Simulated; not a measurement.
Isolated molecules relaxed with PBE0-D4/def2-TZVP; ΔE leaves out vibrations. CCSD(T)/CBS adds triple-zeta CCSD(T) − MP2 to the extrapolated MP2 energy (def2 sets, frozen cores). DFT in def2-TZVPP. B3LYP here is the variant with VWN-RPA as its local correlation; programs differ in this. One conformer a species, not always the lowest.

`CC(C)B(N)C(C)C` + silanol → `CC(C)O[SiH3]` + `CC(C)BN`  (substitution at a C–B bond)

Task: Is it downhill or uphill in electronic energy at CCSD(T)/CBS, and by how much? (Best estimate.)

Result: Computed: Uphill: ΔE = +56.9 kJ/mol.

Task: What do these levels give: B3LYP-D4, BHLYP-D4, r2SCAN0, CAM-B3LYP, LC-ωPBE, HF/def2-TZVPP? (Estimate.)

Result: the program gave: B3LYP-D4 47.9, BHLYP-D4 46.5, r2SCAN0 50.5, CAM-B3LYP 39.0, LC-ωPBE 48.9, HF/def2-TZVPP 29.5 kJ/mol.

Largest T1 diagnostic among the species: 0.011.

The D4 term adds +10.2 kJ/mol with B3LYP and +6.4 kJ/mol with PBE0; it sums over pairs of atoms, weighted by their polarisabilities, and B3LYP, whose exchange is more repulsive, gets the larger term. In def2-TZVPP, CCSD(T) changes the Hartree–Fock value by +26.4 kJ/mol (the triples alone add +2.5 kJ/mol) and MP2 changes it by +33.8 kJ/mol.

Wall-clock times of runs on species here: CCSD(T)/def2-TZVPP single point (4 runs), 5.5 s to 17 min each. They ran on 2 to 4 threads of various AMD EPYC and Arm Neoverse processors (where recorded), plus one NVIDIA H100 GPU for one of the runs. Some shared hosts and GPUs; development build.
